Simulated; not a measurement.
A set of 12 reactions (group exchange), with CCSD(T)/CBS values in kJ/mol:

| reaction | ΔE |
| --- | --- |
| `CBN[SiH3]` + `C1[SiH2]SS1` → `[SiH3][SiH]1CSS1` + `CBN` | 33.3 |
| `CC(=N)[SeH]` + `BF` → `FB[SeH]` + `CC=N` | -93.3 |
| `CSC#C[SeH]` + `[NH]1[AlH][SiH2]1` → `[SeH][SiH]1[NH][AlH]1` + `C#CSC` | -114.4 |
| `O[SiH](F)CS` + CH₄ → `C[SiH](O)CS` + H–F | 151.4 |
| `OB(F)CF` + BH₃ → `BCB(O)F` + H–F | -121.6 |
| `S=CB(S)Cl` + `C=C` → `C=CB(S)Cl` + `C=S` | -14.5 |
| `CBB(C)[SiH3]` + `[CH3][AlH2]` → `CB[CH2][AlH2]` + `CB[SiH3]` | -39.9 |
| `COC(Cl)I` + `C=C` → `C=CC(Cl)OC` + HI | -39.3 |
| `C[B](F)[AlH2]` + SiH₄ → `F[B]([AlH2])[SiH3]` + CH₄ | 32.3 |
| `C=[C](S)[AlH][OH]` + `BN` → `[BH2][AlH][OH]` + `C=C(N)S` | 242.1 |
| `ClB[SiH]1C[SiH2]1` + CH₃OH → `OC[SiH]1C[SiH2]1` + `BCl` | 49.5 |
| `C[SiH](C)O[SiH3]` + `[AlH3]` → `C[SiH]([AlH2])O[SiH3]` + CH₄ | 13.7 |

Calculated with an electronic-structure code (gas phase, PBE0-D4/def2-TZVP geometries, no zero-point term in ΔE). CCSD(T)/CBS adds triple-zeta CCSD(T) − MP2 to the extrapolated MP2 energy (def2 sets, frozen cores). This one scheme is used for every species. Functionals use def2-TZVPP. B3LYP here is the variant with VWN-RPA as its local correlation; programs differ in this. def2 core potentials past Kr. For I, Se outer-core shells are correlated without core-valence functions, which leaves a few kJ/mol of doubt a bond. Scalar relativity is left out up to krypton. Each species was taken in one conformer, which may not be the lowest. Close contacts that the SMILES don't draw, and that count in the energies: S···Si 2.66 Å in `C1[SiH2]SS1`; S···Si 2.66 Å in `[SiH3][SiH]1CSS1`; H···Si 1.64 Å in `OC[SiH]1C[SiH2]1`.

Give the mean, mean absolute and largest difference (level minus CCSD(T)/CBS, kJ/mol) for: PBE-D4, r2SCAN-D4, B3LYP-D4, ωB97M-V, PBE, PBE0, HF/def2-TZVPP, MP2/def2-TZVPP, SCS-MP2/def2-TZVPP, CCSD/def2-TZVPP, CCSD(T)/def2-TZVPP, HF/def2-QZVPP, MP2/def2-QZVPP, MP2/CBS(def2). (An estimate is asked.)

Computed: 
```tsv
level	mean	mean absolute	largest
PBE-D4	-2.1	8.1	-22.4
r2SCAN-D4	1.6	4.9	9.5
B3LYP-D4	2.5	5.1	15.2
ωB97M-V	0.6	5.1	-16.8
PBE	-1.5	7.8	-20.6
PBE0	-2.1	6.3	-13.7
HF/def2-TZVPP	4.8	13.1	35.4
MP2/def2-TZVPP	2.2	4.4	7.8
SCS-MP2/def2-TZVPP	3.8	5.2	10.7
CCSD/def2-TZVPP	0.5	4.2	-9.8
CCSD(T)/def2-TZVPP	0.4	2.5	8.8
HF/def2-QZVPP	5.2	13.3	35.0
MP2/def2-QZVPP	2.1	4.5	-9.3
MP2/CBS(def2)	1.8	4.8	-11.2
```

The largest T1 diagnostic in the set is 0.016, for `C=S` (customary mark 0.02).

CCSD(T)/CBS is a level of theory with its own doubt, and the functionals carry their triple-zeta basis error, so these figures describe this set and don't rank the functionals.

Wall-clock times of runs on species here (2 to 15 atoms): PBE-D4/def2-TZVPP single point (44 runs), 0.2 to 6.5 s each on 2 to 4 threads, plus one NVIDIA H100 GPU for 2 of the runs; r2SCAN-D4/def2-TZVPP single point (44 runs), 0.5 to 8 s each on 2 to 4 threads, plus one NVIDIA H100 GPU for 2 of the runs; MP2/def2-QZVPP single point (31 runs), 6.5 to 38 s each on 2 to 4 threads, plus one NVIDIA H100 GPU for 2 of the runs; PBE0-D4/def2-TZVP vibrational analysis (34 runs), 1.2 s to 2.7 min each on 2 to 4 threads. They ran on various AMD EPYC, Arm Neoverse and Intel Xeon processors (where recorded). Some hosts and some GPUs were shared with other jobs. The program was a development build.
